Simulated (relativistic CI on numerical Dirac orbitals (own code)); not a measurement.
## Slater and spin-orbit integrals, Pu XXXIX

Computed by Dirac-Coulomb-Breit CI, orbitals from a KLI potential per configuration, QED by a radiative potential, unscaled Slater integrals (own radial code, finite nucleus).

Slater integrals F^k, G^k are unscaled and averaged over j, outside the closed core [Ar] 3d10; ζ comes from projecting the Hamiltonian with its Breit term on Σ l·s of the shell.

- 4s²4p⁶4d¹⁰4f¹⁰: F^2(4f,4f) = 336410, F^4(4f,4f) = 219410, F^6(4f,4f) = 160490, ζ(4f) = 32499 cm⁻¹; <r>(4f) = 0.3122, <r^2>(4f) = 0.1116 (bohr units).
- 4s²4p⁶4d⁹4f¹¹: ζ(4d) = 168450, F^2(4f,4f) = 335930, F^4(4f,4f) = 219070, F^6(4f,4f) = 160240, F^2(4d,4f) = 304650, F^4(4d,4f) = 197950, G^1(4d,4f) = 319070, G^3(4d,4f) = 217530, G^5(4d,4f) = 159040, ζ(4f) = 32281 cm⁻¹; <r>(4d) = 0.3291, <r^2>(4d) = 0.1241, <r>(4f) = 0.3125, <r^2>(4f) = 0.1118 (bohr units).
- 4s²4p⁶4d¹⁰4f⁹5s: F^2(4f,4f) = 338910, F^4(4f,4f) = 221140, F^6(4f,4f) = 161790, ζ(4f) = 33041, G^3(4f,5s) = 46544 cm⁻¹; <r>(4f) = 0.3102, <r^2>(4f) = 0.1101, <r>(5s) = 0.5568, <r^2>(5s) = 0.3459 (bohr units).

Averages of the first 10 configurations, taken without configuration mixing, which lowers the lowest level and can move excited configurations by several eV; other configurations of the list can lie among them:

| Configuration | Parity | States | Average energy above the lowest level (eV) |
| --- | --- | --- | --- |
| 4s²4p⁶4d¹⁰4f¹⁰ | even | 1001 | 37.6 |
| 4s²4p⁶4d⁹4f¹¹ | odd | 3640 | 417.3 |
| 4s²4p⁶4d¹⁰4f⁹5s | odd | 4004 | 304.6 |
| 4s²4p⁶4d⁸4f¹² | even | 4095 | 800.2 |
| 4s²4p⁶4d¹⁰4f⁸5s² | even | 3003 | 585.8 |
| 4s²4p⁵4d¹⁰4f¹¹ | even | 2184 | 816.9 |
| 4s4p⁶4d¹⁰4f¹¹ | odd | 728 | 1176.0 |
| 4s²4p⁴4d¹⁰4f¹² | even | 1365 | 1597.1 |
| 4s²4p⁶4d¹⁰4f⁹6s | odd | 4004 | 854.3 |
| 4p⁶4d¹⁰4f¹² | even | 91 | 2317.9 |

Timing: the calculation behind this needed 1.9 s of wall time on one thread (processor not recorded).
